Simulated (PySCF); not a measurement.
The calculation used delta-SCF UKS SCAN, pcX-2 on the ionised atom, pcseg-1 elsewhere, spin-free X2C in PySCF. Geometries: PBE0-D3(BJ)/def2-SVP; isolated species, one conformer each. Values against the vacuum level.

Question: Order these sites by rising C 1s binding energy.
A. C2 in `[CH2:1]1[CH2:2][GeH2:3][CH2:4]1`
B. C2 in `[CH2:1]=[C:2]([CH3:3])[GeH3:4]`
C. C4 in `[CH:1]#[C:2][AlH:3][C:4]([CH3:5])([CH3:6])[CH2:7][CH3:8]`
D. C4 in `[O:1]=[C:2]([F:3])[C:4]([F:5])([F:6])[F:7]`
E. C2 in `[CH2:1]=[CH:2][CH2:3][GeH3:4]`

Answer: C (289.47 eV), A (289.93 eV), B (290.29 eV), E (290.61 eV), D (299.82 eV).

From the lowest up, the atoms are bonded to: 3 C and Al (289.47); C, 2 H and Ge (289.93); C (double bond), C and Ge (290.29); C (double bond), C and H (290.61); 3 F and C (299.82).

1 of these hole states is spin-contaminated (⟨S²⟩ 0.85, against 0.75; counted from 0.85) and less certain.

Timing: 5 timed runs behind this (inputs of 7 to 21 atoms) took 15 s to 2.6 min of wall time each (median 16 s), on one thread of various Arm Neoverse and Intel Xeon processors (where recorded). Some hosts were shared, so the times are rough.
